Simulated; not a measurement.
`[OH][GeH2][GeH3]` + `OBC#CO` → `[OH][GeH2][GeH2][OH]` + `C#CBO`  (redistribution)

Program: an electronic-structure code. Geometries: PBE0-D4/def2-TZVP. ΔE: electronic, gas phase. CCSD(T)/CBS adds triple-zeta CCSD(T) − MP2 to the extrapolated MP2 energy (def2 sets, frozen cores). Functionals use def2-TZVPP. For Ge outer-core shells are correlated without core-valence functions, which leaves a few kJ/mol of doubt a bond. Scalar relativity is left out up to krypton. Each species was taken in one conformer, which may not be the lowest.

Problem. Is it downhill or uphill in electronic energy at CCSD(T)/CBS, and by how much? (Best estimate.)

Solution. The program gave: Downhill: ΔE = -104.0 kJ/mol.

Problem. What do these levels give: LDA (SPW92), BLYP-D4, PBE, PBE0, r2SCAN0, CCSD/CBS(def2)? (An estimate is asked.)

Solution. The program gave: LDA (SPW92) -56.7, BLYP-D4 -89.2, PBE -73.9, PBE0 -76.8, r2SCAN0 -83.8, CCSD/CBS(def2) -104.5 kJ/mol.

Largest T1 diagnostic among the species: 0.015.

At CCSD(T), def2-SVP lies +26.6 kJ/mol from the extrapolated value and def2-TZVPP +2.2 kJ/mol. From BLYP to BHLYP (50 % exact exchange), in def2-TZVPP and without D4, ΔE moves by −5.2 kJ/mol. Leaving LDA and LC-ωPBE aside and taking each functional with its dispersion term where it has one, the values, not all of them listed here, spread over 22.3 kJ/mol, from B2PLYP to PBE-D4. LDA lies +17.2 kJ/mol from PBE without D4.

Wall times of runs on species here (7 to 10 atoms): BLYP-D4/def2-TZVPP single point (4 runs), 1.4 to 2.4 s each; PBE-D4/def2-TZVPP single point (4 runs), 1.6 to 2.5 s each; PBE0-D4/def2-TZVP relaxation (4 runs), 14 to 39 s each; PBE0-D4/def2-TZVP vibrational analysis (4 runs), 57 s to 2.1 min each. They ran on 2 to 4 threads of various AMD EPYC and Arm Neoverse processors (where recorded). Some hosts were shared with other jobs. The program was a development build.
